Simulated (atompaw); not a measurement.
## How hard is this F PAW (atompaw) potential?

| Item | Value |
| --- | --- |
| Element | fluorine (F) |
| Generator | atompaw 4.2.0.5 |
| Type | PAW |
| Functional | PBE |
| Relativity | scalar-relativistic |
| Frozen core | [He] |
| Valence charge | 7 |
| Reference configuration | 2s1 2p6 |
| Partial waves | 2s (bound): rc 1.90 bohr; 2s channel at 1.6 Ry: rc 1.90 bohr; 2p (bound): rc 1.90 bohr; 2p channel at 0.65 Ry: rc 1.90 bohr; 3d channel at 0.05 Ry: rc 1.90 bohr |
| Local potential | bessel scheme, radius 1.45 bohr |
| Core correction | smooth core density matched at 1.05 bohr |
| Augmentation charge | sinc compensation charge, radius 1.50 bohr; PAW radius 1.90 bohr; waves and projectors: modrrkj vanderbiltortho |

The pseudo-atom Hamiltonian at the reference potential is diagonalised in spherical Bessel functions j_l(qr) that vanish at 20 bohr, with q² up to the cutoff. All-electron valence levels (Ry): 2s -2.2328, 2p -0.8482.

Problem. How do the lowest levels (Ry) of each channel move with the cutoff, and are there ghosts?

Solution.

| cutoff (Ry) | s #1 | p #1 | d #1 | f #1 | f #2 | Σ f·Δε (mRy) |
| --- | --- | --- | --- | --- | --- | --- |
| 8 | -2.2132 | -0.6641 | 0.0803 | 0.1210 | 0.2650 | 1124.4 |
| 10 | -2.2281 | -0.7682 | 0.0803 | 0.1210 | 0.2650 | 484.6 |
| 15 | -2.2322 | -0.8442 | 0.0803 | 0.1210 | 0.2650 | 24.3 |
| 18 | -2.2323 | -0.8472 | 0.0803 | 0.1210 | 0.2650 | 6.5 |
| 25 | -2.2327 | -0.8476 | 0.0803 | 0.1210 | 0.2650 | 3.5 |
| 30 | -2.2328 | -0.8480 | 0.0803 | 0.1210 | 0.2650 | 1.4 |
| 40 | -2.2328 | -0.8481 | 0.0803 | 0.1210 | 0.2650 | 0.3 |
| 45 | -2.2328 | -0.8481 | 0.0803 | 0.1210 | 0.2650 | 0.3 |
| 400 | -2.2328 | -0.8482 | 0.0803 | 0.1210 | 0.2650 | 0.0 |

Result: no extra level below or beside the all-electron valence levels (s, p, d, f tested); 10 mRy is reached at 18 Ry and 1 mRy at 35 Ry.

Timing: the atompaw run behind this took 1.6 s on one thread (processor not recorded).
